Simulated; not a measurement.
**Which method gave which barrier?**

Saddle point of C3H8BCl, closed shell (C₃H₈BCl ([CH3][CH2][B]([CH3])[Cl]) → CH₂BCl ([CH2][B][Cl]) + C₂H₆ (CC); bonds formed: C2–H5; bonds broken: B1–C2, C4–H5), PBE0-D4/def2-TZVP structure:

```
13
angstrom
B -0.1259 1.1231 0.1027
C 0.5602 -0.5013 0.1659
C -0.3084 -1.6499 0.6440
C 0.0921 1.8622 -1.1069
H -0.3309 0.1550 -0.6928
Cl -1.0773 1.5064 1.5488
H 1.2545 -0.1912 0.9537
H 1.1801 -0.7655 -0.6952
H -0.9878 -1.9952 -0.1390
H -0.9100 -1.3467 1.5016
H 0.3117 -2.4960 0.9453
H 0.6709 1.4539 -1.9306
H -0.3293 2.8451 -1.2976
```

Computed with an electronic-structure code (basis: def2-TZVPP, with def2-QZVPP for the basis limit); correlated methods freeze the cores. B3LYP uses VWN-RPA correlation. Extrapolation: Hartree–Fock as exp(−7.88 √X), correlation as X^−2.97. Four methods, as single points on the PBE0-D4 structures, gave these electronic barriers from the start structure: 59.79, 69.88, 76.94, 88.96 kcal/mol.

(1) The methods were, in alphabetical order, B3LYP-D4, BHLYP-D4, HF, SPW92. Which gave which? (Judge from chemistry; the calculation decides.)

No T1 diagnostic of these runs exceeds 0.011. The restricted Hartree–Fock reference is unstable towards an unrestricted one at one or more of these structures.

Answers

(1) By the calculation: SPW92 59.79; B3LYP-D4 69.88; BHLYP-D4 76.94; HF 88.96 kcal/mol. For comparison, CCSD(T) at an estimated basis limit (MP2 extrapolated from triple and quadruple zeta, plus CCSD(T) − MP2 in triple zeta) gives 70.51 kcal/mol.

Labels in which every atom is bracketed show which atoms are joined, not bond orders.

For scale, one of the runs: CCSD(T)/def2-TZVPP, 278 basis functions, launched by `dft run in.yaml --threads 8 --pin off --events-out ev --progress --plain --max-ram 19148MiB`. The run took 36 s on 8 CPU threads of an AMD EPYC 9R45 (shared host), with 7.9 GiB of host memory at its peak.
